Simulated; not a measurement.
TcC6O5F3⁻, that is Tc(CF3)(CO)5 with one electron more. Charge -1, multiplicity 2. Geometry PBE-D4/def2-SVP, that of the neutral singlet; atoms count from 1.

```xyz
15

Tc   -0.015    0.083   -0.435
C     0.043   -0.347    1.745
F    -0.342    0.724    2.509
F     1.304   -0.667    2.181
F    -0.754   -1.385    2.142
C    -0.028    0.496   -2.375
O    -0.031    0.741   -3.506
C    -1.396   -1.344   -0.616
O    -2.194   -2.171   -0.700
C     1.366    1.464   -0.021
O     2.161    2.255    0.243
C     1.413   -1.298   -0.626
O     2.233   -2.102   -0.720
C    -1.460    1.399   -0.034
O    -2.298    2.151    0.213
```

In the def2 sets Tc takes a core potential; there is no spin–orbit coupling. The highest occupied level of the charge -1 doublet lies above zero (up to 1.43 eV). By energy differences its removal costs 0.93 eV (vertical, to the charge 0 singlet, at PBE-D4/def2-TZVP); self-interaction error and the lack of diffuse functions both raise the level.

**Question.** Estimate the Mulliken populations from the PBE/def2-TZVP orbitals of the program.

**Answer.** 
| atom | charge (e) | spin (α − β) | d electrons |
| --- | --- | --- | --- |
| Tc1 | 0.03 | -0.04 | 5.61 |
| C2 | 0.37 | 0.09 | – |
| F3 | -0.18 | 0.00 | – |
| F4 | -0.18 | 0.00 | – |
| F5 | -0.18 | 0.00 | – |
| C6 | 0.01 | -0.02 | – |
| O7 | -0.12 | 0.00 | – |
| C8 | -0.06 | 0.18 | – |
| O9 | -0.12 | 0.06 | – |
| C10 | -0.08 | 0.18 | – |
| O11 | -0.12 | 0.06 | – |
| C12 | -0.07 | 0.18 | – |
| O13 | -0.12 | 0.06 | – |
| C14 | -0.07 | 0.18 | – |
| O15 | -0.12 | 0.06 | – |
Mulliken values and Mayer orders depend strongly on the basis.

**Question.** Where does the spin sit?

**Answer.** Summed by element: Tc -0.04, C 0.80, F 0.01, O 0.23, of 1 unpaired in all. Largest on single atoms: C10 0.18, C8 0.18, C12 0.18.

**Question.** And the Mayer bond orders between bonded heavy atoms (over 0.3)?

**Answer.** Tc1–C2 0.83 (2.22 Å); Tc1–C6 1.09 (1.98 Å); Tc1–C8 1.04 (1.99 Å); Tc1–C10 1.04 (2.00 Å); Tc1–C12 1.04 (2.00 Å); Tc1–C14 1.04 (2.00 Å); C2–F3 1.06 (1.37 Å); C2–F4 1.06 (1.37 Å); C2–F5 1.07 (1.37 Å); C6–O7 2.19 (1.16 Å); C8–O9 2.17 (1.15 Å); C10–O11 2.17 (1.15 Å); C12–O13 2.17 (1.15 Å); C14–O15 2.17 (1.15 Å).
